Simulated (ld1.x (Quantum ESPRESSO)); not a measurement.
# Cs: ultrasoft pseudisation with PBEsol, fully relativistic reference atom.

```
Element                 : caesium (Cs)
Generator               : ld1.x (Quantum ESPRESSO) 7.5
Type                    : ultrasoft
Functional              : PBEsol
Relativity              : fully relativistic
Frozen core             : [Xe]
Valence charge          : 1
Reference configuration : 5d0 6s1 6p0
Partial waves           : 6s (bound): rcut 3.20, rcutus 4.30 bohr; 6s channel at 0.65 Ry: rcut 3.20, rcutus 4.30 bohr; 6p (bound, empty): rcut 2.90, rcutus 3.55 bohr; 6p channel at 2.05 Ry: rcut 2.90, rcutus 3.55 bohr; 5d (bound, empty): rcut 4.20, rcutus 4.70 bohr; 5d channel at 1.25 Ry: rcut 4.20, rcutus 4.70 bohr
Local potential         : all-electron potential smoothed inside 3.25 bohr (lloc = -1)
Core correction         : none
Augmentation charge     : PSQ, inside the norm-conserving radii
```

Open shells are filled in proportion to 2j + 1 (rel_dist='average').

All-electron outer shells of the reference configuration (PBEsol, scalar-relativistic, ld1.x):

```tsv
shell	level (eV)	outermost node (bohr)	outermost maximum (bohr)
5s	-26.79	0.82	1.54
5p	-13.55	0.89	1.79
6s	-2.08	2.11	4.80
6p	-0.73	2.61	6.64
5d	-0.38	1.06	3.42
```

Problem. Is a potential produced?

Solution. No. ld1.x (Quantum ESPRESSO) 7.5 stopped with "run_pseudo: Errors in PS-KS equation": the pseudo-atom solver did not find the valence states with the expected number of nodes, which is the usual sign of a ghost state. Before that it printed "Warning: n=1, l=0 expected 0 nodes, found 1".

Run time: the calculation behind this lasted 1 s of wall time on one thread (processor not recorded).
